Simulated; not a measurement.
Reactions of `C[NH][Al]([F])[F]`.

Isolated molecules relaxed with PBE0-D4/def2-TZVP; ΔE leaves out vibrations. CBS: MP2 limit from def2 TZ/QZ plus the TZ coupled-cluster correction, frozen cores. This one scheme is used for every species. Functionals use def2-TZVPP. For Se outer-core shells are correlated without core-valence functions, which leaves a few kJ/mol of doubt a bond. Scalar relativity is left out up to krypton. One conformer a species, not always the lowest. Close contacts that the SMILES don't draw, and that count in the energies: H···Al 1.92 Å in `B[S][Al]([F])[F]`.

```json
{"reaction": "`C[NH][Al]([F])[F]` + `O[SiH2]N[SiH](O)O` → `C[NH][Al]([OH])[F]` + `O[SiH2]N[SiH](O)F`", "CCSD(T)/CBS(def2) (kJ/mol)": "8"}
{"reaction": "`C[NH][Al]([F])[F]` + `BSCO` → `B[S][Al]([F])[F]` + `CNCO`", "CCSD(T)/CBS(def2) (kJ/mol)": "-18"}
{"reaction": "`C[NH][Al]([F])[F]` + `[SiH3]OCS` → `[F][Al]([F])[O][SiH3]` + `CNCS`", "CCSD(T)/CBS(def2) (kJ/mol)": "?"}
{"reaction": "`C[NH][Al]([F])[F]` + `C[SiH2]C(C)=S` → `C[SiH2][Al]([F])[F]` + `CNC(C)=S`", "CCSD(T)/CBS(def2) (kJ/mol)": "51"}
{"reaction": "`C[NH][Al]([F])[F]` + `C#C` → `C#[C][Al]([F])[F]` + CH₃NH₂", "CCSD(T)/CBS(def2) (kJ/mol)": "30"}
{"reaction": "`C[NH][Al]([F])[F]` + `C=CCCO` → `C=C[CH2][Al]([F])[F]` + `CNCO`", "CCSD(T)/CBS(def2) (kJ/mol)": "?"}
{"reaction": "`C[NH][Al]([F])[F]` + `[OH][Al-]1([OH])[O]C(C(F)(F)F)=CC(C(F)(F)F)=[O+]1` → `FC(F)(F)C1=CC(C(F)(F)F)=[O+][Al-]([F])([F])[O]1` + `C[NH][Al]([OH])[OH]`", "CCSD(T)/CBS(def2) (kJ/mol)": "-2"}
{"reaction": "`C[NH][Al]([F])[F]` + `[SiH3]C1CC1` → `[F][Al]([F])[CH]1CC1` + `CN[SiH3]`", "CCSD(T)/CBS(def2) (kJ/mol)": "37"}
{"reaction": "`C[NH][Al]([F])[F]` + `C[SeH]` → `C[Se][Al]([F])[F]` + CH₃NH₂", "CCSD(T)/CBS(def2) (kJ/mol)": "-23"}
{"reaction": "`C[NH][Al]([F])[F]` + `NCN` → `CNCN` + `[NH2][Al]([F])[F]`", "CCSD(T)/CBS(def2) (kJ/mol)": "?"}
```

Fill in the missing values. (Estimate.)

The calculation gave: `C[NH][Al]([F])[F]` + `[SiH3]OCS` → `[F][Al]([F])[O][SiH3]` + `CNCS`: -89.6 kJ/mol; `C[NH][Al]([F])[F]` + `C=CCCO` → `C=C[CH2][Al]([F])[F]` + `CNCO`: +93.8 kJ/mol; `C[NH][Al]([F])[F]` + `NCN` → `CNCN` + `[NH2][Al]([F])[F]`: -17.2 kJ/mol.

Largest T1 diagnostic: 0.015, for `CNC(C)=S`.

Wall-clock times of runs on species here (4 to 19 atoms): PBE0-D4/def2-TZVPP single point (29 runs), 0.4 to 14 s each on 2 to 11 threads, plus one NVIDIA H100 GPU for 4 of the runs; PBE0-D4/def2-TZVP relaxation (29 runs), 2.4 s to 1.8 min each on 2 to 11 threads, plus one NVIDIA H100 GPU for 4 of the runs; CCSD(T)/def2-TZVPP single point (29 runs), 1.1 s to 8.4 min each on 2 to 11 threads, plus one NVIDIA H100 GPU for 5 of the runs; PBE0-D4/def2-TZVP vibrational analysis (20 runs), 6 s to 3.8 min each on 2 to 4 threads, plus one NVIDIA H100 GPU for one of the runs. They ran on various AMD EPYC, Arm Neoverse and Intel Xeon processors (where recorded). Some hosts and some GPUs were shared with other jobs. The program was a development build.
